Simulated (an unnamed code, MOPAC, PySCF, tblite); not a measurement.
Two rigid molecules brought together: H6OSi2 ··· CO (SMILES [SiH3]O[SiH3] and [C-]#[O+]). Monomers: optimised at B3LYP-D3(BJ) (def2-TZVP), held rigid. Orientation: a higher rigid-body minimum at GFN2-xTB. R is the distance of the centres of mass, along which the second monomer moves.

Geometry at R = 5.01 Å (first 9 atoms: monomer A):
```
11

Si     1.5938    -0.3188     0.0849
O      0.0002     0.0047     0.0149
Si    -1.5937     0.3195    -0.0827
H      2.0227    -0.9809    -1.1680
H      2.3493     0.9429     0.2561
H      1.8683    -1.2143     1.2315
H     -2.3151    -0.4440     0.9606
H     -2.0985    -0.0765    -1.4171
H     -1.8270     1.7674     0.1198
C      5.5367    -1.1200     0.3003
O      4.4371    -0.8950     0.2249
```

- RMP2/3-21G = restricted MP2 (frozen core)/3-21G, no counterpoise correction in PySCF
- GFN2-xTB (tblite)
- PM7, restricted, heats of formation (MOPAC)
- CCSD(T)/aug-cc-pVDZ = CCSD(T) on RHF/aug-cc-pVDZ, frozen core, counterpoise-corrected (unnamed code)

Interaction energies in kcal/mol; the last columns give the difference from CCSD(T):

| R / Å | RMP2/3-21G | GFN2-xTB | PM7 | CCSD(T)/aug-cc-pVDZ | RMP2/3-21G − CCSD(T)/aug-cc-pVDZ | GFN2-xTB − CCSD(T)/aug-cc-pVDZ | PM7 − CCSD(T)/aug-cc-pVDZ |
|---|---|---|---|---|---|---|---|
| 4.58 | 2.80 | -0.21 | 4.28 | 6.62 | -3.82 | -6.83 | -2.34 |
| 4.84 | -2.04 | -1.69 | 2.57 | 1.73 | -3.76 | -3.41 | 0.85 |
| 5.01 | -3.32 | -1.85 | 1.73 | 0.31 | -3.62 | -2.15 | 1.43 |
| 5.20 | -3.73 | -1.75 | 1.04 | -0.42 | -3.31 | -1.33 | 1.46 |
| 5.42 | -3.47 | -1.52 | 0.57 | -0.69 | -2.78 | -0.83 | 1.26 |
| 5.72 | -2.59 | -1.17 | 0.39 | -0.65 | -1.94 | -0.52 | 1.05 |
| 5.97 | -1.80 | -0.92 | 0.45 | -0.53 | -1.27 | -0.39 | 0.97 |
| 6.49 | -0.65 | -0.57 | 0.53 | -0.29 | -0.35 | -0.28 | 0.82 |
| 7.25 | -0.12 | -0.30 | 0.27 | -0.12 | 0.00 | -0.17 | 0.39 |
| 8.19 | -0.03 | -0.14 | -0.11 | -0.05 | 0.01 | -0.10 | -0.07 |
| 9.52 | -0.01 | -0.06 | -0.14 | -0.02 | 0.01 | -0.05 | -0.13 |

RMP2/3-21G is furthest from CCSD(T)/aug-cc-pVDZ at 4.58 (-3.82 kcal/mol, below); its mean absolute difference over the points is 1.90 kcal/mol.

GFN2-xTB is furthest from CCSD(T)/aug-cc-pVDZ at 4.58 (-6.83 kcal/mol, below); its mean absolute difference over the points is 1.46 kcal/mol.

PM7 is furthest from CCSD(T)/aug-cc-pVDZ at 4.58 (-2.34 kcal/mol, below); its mean absolute difference over the points is 0.98 kcal/mol.
